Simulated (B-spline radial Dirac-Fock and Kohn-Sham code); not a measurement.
Hs⁷⁺: scattering cross sections and density moments

System: the Hs⁷⁺ ion, configuration [Rn] 5f14 6d1 (predicted ground configuration).

The computed values come from a B-spline atomic structure program: relativistic Hartree-Fock (Dirac-Fock) wave functions, averaged over the configuration.

| Quantity | Value |
| --- | --- |
| Sum of ⟨r⟩ | 43.88 bohr |
| Sum of ⟨r²⟩ | 35.75 bohr² |
| Sum of ⟨1/r⟩ | 1075.5 per bohr |
| Langevin diamagnetic susceptibility | -28.3 × 10⁻⁶ cm³/mol |
| Lamb shielding (α²/3)Σ⟨1/r⟩ | 19090 ppm |

Coherent scattering is the Thomson cross section weighted by f₀², without anomalous dispersion; incoherent scattering is Klein-Nishina weighted by S. The Lamb formula is the non-relativistic shielding expression. Electron correlation is left out.

| hν (keV) | coherent (b) | incoherent (b) | incoherent per electron (b) |
| --- | --- | --- | --- |
| 2 | 6363 | 1.913 | 0.0189 |
| 5 | 4926 | 7.198 | 0.0713 |
| 10 | 3084 | 14.68 | 0.145 |
| 17.4793 | 1807 | 22.74 | 0.225 |
| 20 | 1558 | 24.84 | 0.246 |
| 50 | 458.1 | 36.47 | 0.361 |
| 100 | 154.1 | 39.64 | 0.392 |
| 1000 | 2.481 | 20.98 | 0.208 |

Incoherent scattering overtakes coherent scattering between 100 and 1000 keV.
